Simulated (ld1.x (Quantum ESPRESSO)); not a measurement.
**Cf (Z = 98): TM pseudisation with PBEsol, scalar-relativistic reference atom.**

californium (Cf), norm-conserving Troullier–Martins (Kleinman–Bylander form), made with ld1.x (Quantum ESPRESSO) 7.5 (PBEsol, scalar-relativistic). Core [Xe] 4f14 5d10, reference 5f9 6s2 6p6 6d1 7s2 7p0. Waves: 6p (bound): rc 1.90 bohr; 6d (bound): rc 2.95 bohr; 5f (bound): rc 1.40 bohr; 6s (bound): rc 1.20 bohr. Local part: the s channel. Core correction: Bessel-smoothed model core inside 0.65 bohr.

Occupied shells without a wave of their own: 7s. They enter only through the test configuration that unscreens the potential, and ld1.x also counts them in the model core charge.

Poles of the logarithmic derivatives, all-electron (AE) and pseudo (PS). s: poles at -4.4, 1.4 (AE) and -4.4, 1.3 (PS) Ry. p: poles at -1.9, 3.1 (AE) and -1.9, 2.9 (PS) Ry. d: poles at 0.6 (AE) and 0.5 (PS) Ry. f: poles at -0.6, 3.3 (AE) and -0.6, 3.3 (PS) Ry. Test radius 3.19 bohr.

- Cutoffs needed: 140 Ry and 230 Ry (the cutoffs (Ry, on a coarse ladder) from which the occupation-weighted sum of valence levels, in a spherical-Bessel basis at the reference potential, stays within 10 and 1 mRy of its value at 400 Ry)
- Ghost test: no extra level below or beside the all-electron valence levels (p, d, f, s tested) (spherical-Bessel basis up to 400 Ry, 20 bohr box)
- Largest excitation error: -1143 meV (all-electron minus pseudo) for 5f10 6s2 6p6 6d0 7s0 7p0, out of 7 test configurations

ld1.x takes every shell without a wave as core, so the model core holds the 7s electrons as well and exchange and correlation see them twice. This cancels in the reference configuration, but the file is broken for other ones, and its errors say nothing about a proper core correction.

The run behind this took 2.5 s of wall time on one thread (processor not recorded).
